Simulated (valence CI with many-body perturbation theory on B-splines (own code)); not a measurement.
**Sensitivity of CI+MBPT for Cn XL**

Calculated by configuration interaction combined with many-body perturbation theory (CI+MBPT): five valence electrons over a frozen Dirac-Fock core [Xe] 4f14, radial functions for each j: 6 s, 6 p, 5 d, 5 f, 1 g, with the one-electron correlation potential Σ1, the two-electron term Σ2, the three-electron term Σ3, Breit, model QED; selected CI, second order for the rest, scaled by the run's own slope (own B-spline code, finite nucleus).

No measured spectrum was set against this ion. As an estimate, large intervals hold to a few tenths of a per cent, small ones and those within an open d or f shell to about a per cent. Only levels of the ground parity were solved; by the run's estimate the other parity begins above the list, which can be wrong where configurations are misplaced. The start configuration was taken from a lighter ion of the sequence.

The reference run has the lowest level (5d3/2^4 5d5/2) J=5/2 and an ionisation energy of 1406.64 eV. Its largest variational space holds 10000 state functions.

Levels are named by their leading jj configuration (3d3/2^4 stands for four electrons in 3d with j = 3/2), which in mixed levels can hold well under half, so a name can repeat and another be missing. Letters in brackets count levels of one name in rising energy.

Changed runs:
A. lowest core n in screening and Σ2 4 → 1; highest l in the core sums 6 → 5
B. scale of Σ1 1 → 0; scale of Σ2 1 → 0; three-electron term on → off
C. Breit term on → off; QED terms on → off
D. cutoff of virtual states (hartree) 25088 → 322.67 (bad on purpose)

Excitation energies of the reference run in cm⁻¹, and shifts in cm⁻¹:

```csv
Level,Reference,A,B,C,D
(5d3/2^3 5d5/2^2) J=5/2 [a],281905,+52,-4892,+3481,-145
(5d3/2^3 5d5/2^2) J=7/2 [a],311814,+43,-2778,+3673,-140
(5d3/2^3 5d5/2^2) J=3/2 [a],316040,+52,-3878,+3333,-142
(5d3/2^3 5d5/2^2) J=11/2,319532,+65,-1417,+4167,-138
(5d3/2^3 5d5/2^2) J=9/2,331228,+37,-1344,+3892,-138
(5d3/2^3 5d5/2^2) J=5/2 [b],340385,+33,-2101,+3675,-138
(5d3/2^3 5d5/2^2) J=7/2 [b],350912,+25,-820,+3706,-137
(5d3/2^3 5d5/2^2) J=1/2,351198,+20,-2312,+3508,-141
(5d3/2^3 5d5/2^2) J=3/2 [b],398238,+38,-2294,+3306,-141
(5d3/2^2 5d5/2^3) J=5/2 [a],590408,+113,-8976,+6895,-287
(5d3/2^2 5d5/2^3) J=7/2 [a],614650,+98,-6932,+7162,-284
(5d3/2^2 5d5/2^3) J=11/2,619709,+122,-5685,+7551,-282
Ionisation energy (eV),1406.64,+0.11,-4.91,+0.68,-0.19
```

Time and hardware: 5 timed runs behind this took 54 to 94 s of wall time each (median 63 s), on one thread of Intel Xeon 6975P-C (Granite Rapids). The hosts were shared with other jobs, which can slow a run.
